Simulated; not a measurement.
Ionisation ladder of francium, from Fr XV to Fr XXI. Each ion is in the ground configuration listed by NIST, and IE = E(next ion) - E(this ion). All-electron calculation, Dirac Kohn-Sham, PBEsol, spin-unpolarised, spherical densities, point nucleus; open shells are shared between the two j in proportion to 2j + 1. Program: a radial shooting solver on a logarithmic mesh with Libxc functionals.

species            configuration  E (hartree)  IE, Delta-SCF (eV)  -e(HOMO) (eV)   HOMO  <r> HOMO (bohr)  IE, NIST (eV)    kind  error (eV)
Fr XV              [Xe] 4f14 5d5  -24261.4314              296.93         282.27  5d5/2            0.933            293  theory        +3.9
Fr XVI             [Xe] 4f14 5d4  -24250.5193              321.36         306.39  5d5/2            0.920            324  theory        -2.6
Fr XVII            [Xe] 4f14 5d3  -24238.7095              346.22         330.94  5d5/2            0.907            349  theory        -2.8
Fr XVIII           [Xe] 4f14 5d2  -24225.9859              371.50         355.91  5d5/2            0.896            375  theory        -3.5
Fr XIX             [Xe] 4f14 5d1  -24212.3336              397.16         381.29  5d5/2            0.884            400  theory        -2.8
Fr XX                  [Xe] 4f14  -24197.7381              528.38         499.28  5p3/2            0.796            530  theory        -1.6
Fr XXI    [Kr] 4d10 4f14 5s2 5p5  -24178.3205              557.63         528.02  5p3/2            0.789            560  theory        -2.4

Reference values: NIST Atomic Spectra Database (exp. = measured, semi-emp. = semi-empirical, theory = theoretical value adopted there). The ionisation energy per charge of the ion left behind rises most, in proportion, at Fr XX ([Xe] 4f14), from 20.903 to 26.419 eV. Spin polarisation and multiplet splitting are left out, so open shells lie too high by an amount that depends on their filling. Sharing an open shell by 2j + 1 raises it above the true ground level by a part of the spin-orbit splitting, which enters the differences from NIST.

Beside tabulated values, note that spin-unpolarised runs miss the spin-polarisation part of the exchange energy of open shells.

Timing: 8 timed runs behind this took 0.21 to 5.8 s of wall time each (median 0.23 s), on one thread (processor not recorded).
